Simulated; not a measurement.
W III, configuration [Kr] 4d10 4f14 5s2 5p5.5 5d4 6p0.5 (fractional occupations, a model configuration).

Calculated with a radial shooting solver on a logarithmic mesh with Libxc functionals: Dirac Kohn-Sham, revPBE, spin-unpolarised, spherical densities, point nucleus; open shells are shared between the two j in proportion to 2j + 1.

Energy parts (Ry):
| part | energy |
|---|---|
| total | -32328.8957 |
| kinetic | 36433.0983 |
| electron-nucleus | -80659.8619 |
| Hartree | 12547.5572 |
| exchange-correlation | -649.6894 |

Orbitals (lengths in bohr, moments of r in powers of bohr):
orbital      occ.  eigenvalue (Ry)      <r>
1s1/2           2        -5102.425  0.01834
2s1/2           2        -881.2595  0.07693
2p1/2           2        -842.6497  0.06365
2p3/2           4        -743.2175  0.07161
3s1/2           2        -204.0684   0.2005
3p1/2           2        -186.9034   0.1905
3p3/2           4        -165.4012   0.2053
3d3/2           4        -136.5637   0.1797
3d5/2           6        -131.8884   0.1842
4s1/2           2        -43.25976   0.4494
4p1/2           2        -36.14472   0.4546
4p3/2           4        -31.16397   0.4878
4d3/2           4        -19.49409   0.5047
4d5/2           6        -18.57633   0.5161
5s1/2           2         -7.22351    1.065
5p1/2     1.83333         -5.10879    1.169
5p3/2     3.66667         -4.37579    1.269
4f5/2           6         -3.97759   0.6012
4f7/2           8         -3.81277   0.6107
5d3/2         1.6         -1.65804    1.780
5d5/2         2.4         -1.59114    1.833
6p1/2    0.166667         -1.07396    3.274
6p3/2    0.333333         -0.98979    3.516

The highest occupied level is 6p3/2 at -13.467 eV. Summed over all electrons, <r^2> = 46.37 bohr^2, which gives a Langevin (diamagnetic) susceptibility term of -36.7 x 10^-6 cm^3/mol. The density falls to 0.001 e/bohr^3 at r = 4.06 bohr.

Time and hardware: the run behind this needed 0.23 s (wall time) on one thread (processor not recorded).
